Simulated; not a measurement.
Values are calculated unless marked as measured or tabulated.
All-electron atom: Rn2+ in [Hg] 6p4 (the NIST ground configuration). Level of theory: scalar-relativistic Kohn-Sham, LDA (Slater exchange, Perdew-Wang correlation), spin-unpolarised, spherical densities, finite nucleus; Fermi nuclear charge, rms radius 5.6915 fm (a radial shooting solver on a logarithmic mesh with Libxc functionals).

Radial electron density D(r) = 4 pi r^2 rho(r):

| r (bohr) | D(r) (e/bohr) |
|---|---|
| 0.0007879 | 11.13 |
| 0.0009173 | 13.81 |
| 0.001068 | 17.06 |
| 0.001233 | 20.76 |
| 0.001436 | 25.40 |
| 0.001671 | 30.90 |
| 0.00193 | 36.97 |
| 0.002247 | 44.34 |
| 0.002616 | 52.68 |
| 0.003021 | 61.43 |
| 0.003517 | 71.39 |
| 0.004095 | 81.80 |
| 0.004729 | 91.69 |
| 0.005505 | 101.6 |
| 0.006409 | 110.2 |
| 0.007401 | 116.6 |
| 0.008616 | 120.7 |
| 0.01003 | 121.7 |
| 0.01158 | 119.9 |
| 0.01349 | 115.7 |
| 0.0157 | 111.0 |
| 0.01813 | 107.9 |
| 0.02111 | 108.6 |
| 0.02457 | 115.1 |
| 0.02838 | 126.8 |
| 0.03304 | 142.7 |
| 0.03846 | 157.3 |
| 0.04442 | 165.0 |
| 0.05171 | 162.8 |
| 0.0602 | 151.3 |
| 0.06952 | 137.9 |
| 0.08094 | 130.2 |
| 0.09422 | 135.0 |
| 0.1088 | 147.5 |
| 0.1267 | 156.7 |
| 0.1475 | 149.6 |
| 0.1703 | 127.7 |
| 0.1983 | 102.3 |
| 0.2308 | 91.56 |
| 0.2666 | 97.66 |
| 0.3103 | 107.6 |
| 0.3613 | 104.2 |
| 0.4172 | 85.57 |
| 0.4857 | 60.32 |
| 0.5655 | 41.99 |
| 0.6531 | 34.11 |
| 0.7603 | 30.77 |
| 0.8851 | 26.76 |
| 1.022 | 21.01 |
| 1.19 | 14.71 |
| 1.385 | 9.993 |
| 1.6 | 7.210 |
| 1.863 | 5.319 |
| 2.168 | 3.804 |
| 2.504 | 2.507 |
| 2.915 | 1.382 |
| 3.394 | 0.6259 |
| 3.919 | 0.2389 |
| 4.563 | 0.06680 |
| 5.312 | 0.01379 |
| 6.134 | 0.002245 |
| 7.141 | 0.0002246 |

D(r) has 4 maxima, at r = 0.00979, 0.0466, 0.130, 0.326 bohr, and minima at 0.0192, 0.0822, 0.233 bohr, inside which lie 1.86, 10.89, 30.12 electrons.

Time and hardware: the calculation behind this took 0.14 s on one thread (processor not recorded).
